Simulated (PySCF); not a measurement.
Here is a job for PySCF: Si(Cl)2(Me)(OMe) with one Si–Cl bond stretched far beyond its equilibrium length.
```python
from pyscf import gto, scf, mcscf
import numpy

mol = gto.M(
    atom='''
C     1.958715   -1.423201   -0.957383
O     1.055620   -0.348262   -0.993263
Si   -0.246943   -0.039856   -0.080891
C    -1.705710   -1.217358   -0.392990
Cl   -0.687711    1.838247   -0.618811
Cl    0.997863   -0.309543    4.623649
H     1.493517   -2.321620   -1.366988
H     2.282823   -1.621830    0.065717
H     2.818765   -1.148291   -1.566863
H    -2.590606   -0.909659    0.156142
H    -1.967209   -1.239270   -1.447527
H    -1.471355   -2.234253   -0.088556
''',
    basis='sto-3g',
    charge=0,
    spin=0,
    verbose=4,
)

mf = scf.RHF(mol)
mf.kernel()
mc = mcscf.CASSCF(mf, 7, 8)
mc.fix_spin_(ss=0.0)
mc.kernel()
occ = numpy.linalg.eigvalsh(mc.fcisolver.make_rdm1(mc.ci, mc.ncas, mc.nelecas))[::-1]
ss = mc.fcisolver.spin_square(mc.ci, mc.ncas, mc.nelecas)[0]
print('natural occupations', occ.round(4), ' <S^2>', round(ss, 4))
```

### Question
What nuclear repulsion energy does CASSCF(8,7)/STO-3G run with PySCF give?

### Answer
382.1751 Eh

### Question
Give the SCF-reference HOMO-LUMO gap at the level CASSCF(8,7)/STO-3G.

### Answer
3.22 eV. This is the orbital gap of the closed-shell RHF reference at the stretched geometry, not a CASSCF excitation energy.

### Question
Estimate the natural occupations of the active orbitals that CASSCF(8,7)/STO-3G returns for this input.

### Answer
1.99, 1.98, 1.98, 1.01, 1.00, 0.02, 0.02

### Question
What is the computed SCF-reference dipole moment (CASSCF(8,7)/STO-3G)?

### Answer
13.51 D. This is the dipole of the closed-shell RHF reference, which puts much negative charge on the distant chlorine. It doesn't describe the CASSCF state, an open-shell singlet with two nearly singly occupied orbitals.

### Question
Estimate the total energy that CASSCF(8,7)/STO-3G returns for this input.

### Answer
-1346.9597 Eh

### Question
Roughly what does it cost on one core?

### Answer
very roughly 12 core-seconds.
